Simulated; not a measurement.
Isoelectronic series with 17 electrons, each ion in its NIST ground configuration. Calculated with a radial shooting solver on a logarithmic mesh with Libxc functionals: scalar-relativistic Kohn-Sham, PBE, spin-unpolarised, spherical densities, finite nucleus; Fermi nuclear charge, rms radius of each element as measured or else 0.836 A^(1/3) + 0.57 fm. Total energies (hartree) and orbital eigenvalues (hartree):

Cl: configuration [Ne] 3s2 3p5; E (hartree) -461.43280; 3p -0.31587; 3s -0.76042; 2p -7.04225; 2s -9.28643
Mn8+: configuration [Ne] 3s2 3p5; E (hartree) -1136.66856; 3p -7.71680; 3s -8.93205; 2p -29.82766; 2s -34.00035
As16+: configuration [Ne] 3s2 3p5; E (hartree) -2129.82879; 3p -22.51858; 3s -24.63256; 2p -69.12776; 2s -75.77258
Nb24+: configuration [Ne] 3s2 3p5; E (hartree) -3450.07505; 3p -44.65430; 3s -47.91559; 2p -124.9745; 2s -135.0657
In32+: configuration [Ne] 3s2 3p5; E (hartree) -5110.58106; 3p -74.23789; 3s -79.07736; 2p -197.6801; 2s -212.8452
La40+: configuration [Ne] 3s2 3p5; E (hartree) -7128.9096; 3p -111.4457; 3s -118.5544; 2p -287.6814; 2s -310.4809
Tb48+: configuration [Ne] 3s2 3p5; E (hartree) -9527.9999; 3p -156.5053; 3s -166.9420; 2p -395.5257; 2s -429.8356
Ta56+: configuration [Ne] 3s2 3p5; E (hartree) -12337.6345; 3p -209.6960; 3s -225.0378; 2p -521.8719; 2s -573.4222
Tl64+: configuration [Ne] 3s2 3p5; E (hartree) -15597.0807; 3p -271.3519; 3s -293.9195; 2p -667.4962; 2s -744.6782
Ac72+: configuration [Ne] 3s2 3p5; E (hartree) -19358.1570; 3p -341.8675; 3s -375.0512; 2p -833.3019; 2s -948.3425
Bk80+: configuration [Ne] 3s2 3p5; E (hartree) -23691.8269; 3p -421.7042; 3s -470.4816; 2p -1020.328; 2s -1191.177
Db88+: configuration [Ne] 3s2 3p5; E (hartree) -28696.9702; 3p -511.3994; 3s -583.1368; 2p -1229.764; 2s -1483.050

Time and hardware: 12 timed runs behind this took 0.07 to 0.09 s of wall time each (median 0.09 s), on one thread (processor not recorded).
